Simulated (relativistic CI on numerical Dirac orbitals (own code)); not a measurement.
# Radial parameters of Lv LXXXIX

These numbers are calculated, not measured: Dirac-Coulomb-Breit CI, KLI orbitals optimised for each configuration, a model potential for QED, unscaled Slater integrals (own radial code, finite nucleus).

Slater integrals F^k, G^k are unscaled and averaged over j, outside the closed core [Ne] 3s2; ζ comes from projecting the Hamiltonian with its Breit term on Σ l·s of the shell.

- 3p⁶3d⁹4s: ζ(3d) = 1.8003e+06, G^2(3d,4s) = 135490 cm⁻¹; <r>(3d) = 0.09965, <r^2>(3d) = 0.01154, <r>(4s) = 0.195, <r^2>(4s) = 0.04316 (bohr units).
- 3p⁶3d⁹4p: ζ(3d) = 1.8011e+06, F^2(3d,4p) = 365890, G^1(3d,4p) = 119520, G^3(3d,4p) = 121260, ζ(4p) = 6.6191e+06 cm⁻¹; <r>(3d) = 0.09963, <r^2>(3d) = 0.01153, <r>(4p) = 0.21, <r^2>(4p) = 0.05061 (bohr units).
- 3p⁶3d⁹4d: ζ(3d) = 1.8009e+06, F^2(3d,4d) = 378220, F^4(3d,4d) = 196270, G^0(3d,4d) = 116420, G^2(3d,4d) = 152210, G^4(3d,4d) = 121370, ζ(4d) = 685950 cm⁻¹; <r>(3d) = 0.09964, <r^2>(3d) = 0.01154, <r>(4d) = 0.2113, <r^2>(4d) = 0.05135 (bohr units).

Averages of the first 10 configurations, taken without configuration mixing, which lowers the lowest level and can move excited configurations by several eV; other configurations of the list can lie among them:

| Configuration | Parity | States | Average energy above the lowest level (eV) |
| --- | --- | --- | --- |
| 3p⁶3d¹⁰ | even | 1 | 1.2 |
| 3p⁶3d⁹4s | even | 20 | 4371.6 |
| 3p⁶3d⁹4p | odd | 60 | 5403.9 |
| 3p⁶3d⁹4d | even | 100 | 6235.6 |
| 3p⁵3d¹⁰4s | odd | 12 | 6553.7 |
| 3p⁶3d⁸4s² | even | 45 | 8800.1 |
| 3p⁶3d⁹4f | odd | 140 | 6651.3 |
| 3p⁶3d⁸4s4p | odd | 540 | 9822.6 |
| 3p⁵3d¹⁰4p | even | 36 | 7586.6 |
| 3p⁶3d⁸4s4d | even | 900 | 10660.7 |

Cost: the calculation behind this took 0.76 s of wall time on one thread (processor not recorded).
